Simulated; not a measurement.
A basis-limit estimate, worked out

The pair of C2H4O2 (SMILES CC(=O)O, atoms 1–8) and C4H10 (SMILES CC(C)C, atoms 9–22), both closed shells, in one local arrangement (a lower one may exist), relaxed at PBE0-D4/def2-TZVP:

```
22
angstrom
C 0.1091 -0.5684 -3.9021
C 0.2122 0.1036 -2.5702
O 1.2299 0.3066 -1.9646
O -0.9942 0.4679 -2.1036
H -0.5143 -1.4606 -3.8166
H -0.3769 0.0990 -4.6162
H 1.1013 -0.8373 -4.2541
H -0.8501 0.8879 -1.2420
C 1.3809 -0.3850 1.6926
C -0.0957 -0.1430 1.4199
C -0.3536 1.3297 1.1313
C -0.9623 -0.6299 2.5715
H 1.5783 -1.4414 1.8921
H 1.9902 -0.0815 0.8385
H 1.7102 0.1855 2.5674
H -0.3664 -0.7211 0.5269
H -0.1379 1.9403 2.0138
H -1.4012 1.5139 0.8674
H 0.2929 1.6948 0.3269
H -2.0254 -0.4765 2.3670
H -0.7195 -0.0893 3.4921
H -0.8072 -1.6949 2.7620
```

Both fragments are computed in the basis of the whole pair.

Program: an electronic-structure code. Basis: def2-TZVPPD and def2-QZVPPD. Cores are frozen in the correlated methods.

Energies in eV:

| quantity | pair | first fragment | second fragment |
| --- | --- | --- | --- |
| Hartree–Fock, triple zeta (X = 3) | -10483.80984 | -6201.86106 | -4281.98089 |
| Hartree–Fock, quadruple zeta (X = 4) | -10484.27439 | -6202.12262 | -4282.18369 |
| MP2 correlation, X = 3 | -41.62606 | -21.83450 | -19.65617 |
| MP2 correlation, X = 4 | -44.28194 | -23.35359 | -20.78559 |
| CCSD(T) correlation, X = 3 | -45.14293 | -23.17929 | -21.82685 |

(1) Work out the interaction energy at the basis limit: extrapolate Hartree–Fock as E(X) = E∞ + A exp(−7.88 √X) and the MP2 correlation as E(X) = E∞ + B X^−2.97 (the exponents that Neese and Valeev fitted for def2-TZVPP and QZVPP, reused here for the diffuse sets), then add CCSD(T) − MP2 in triple zeta.

The T1 diagnostic stays at or below 0.015.

## Answers

(1) Each step is linear, so take the differences first (pair − first fragment − second fragment): Hartree–Fock 0.03211 (X = 3) and 0.03192 (X = 4); MP2 correlation -0.13539 and -0.14276; CCSD(T) correlation -0.13679.
Two points give E∞ = E(4) + w [E(4) − E(3)], with w = 1/(exp(7.88 (2 − √3)) − 1) = 0.1377 for Hartree–Fock and w = 1/((4/3)^2.97 − 1) = 0.7407 for the correlation.
Hartree–Fock: 0.03192 + 0.1377 × (-0.00019) = 0.0319 eV.
MP2 correlation: -0.14276 + 0.7407 × (-0.00737) = -0.1482 eV.
CCSD(T) − MP2: -0.13679 − (-0.13539) = -0.0014 eV.
Sum: 0.0319 + (-0.1482) + (-0.0014) = -0.1177 eV, or -2.71 kcal/mol. Plain CCSD(T) in triple zeta gives -0.1047 eV, so the larger basis shifts the result by -0.0130 eV.

For scale, one of the runs: CCSD(T)/def2-TZVPPD, 540 basis functions (an equivalent command: `dft run in.yaml --threads 6 --backend cuda`). Time: 43 s of wall clock on 6 CPU threads and a share of one NVIDIA H100; the host was shared. Peak host memory: 3.3 GiB.
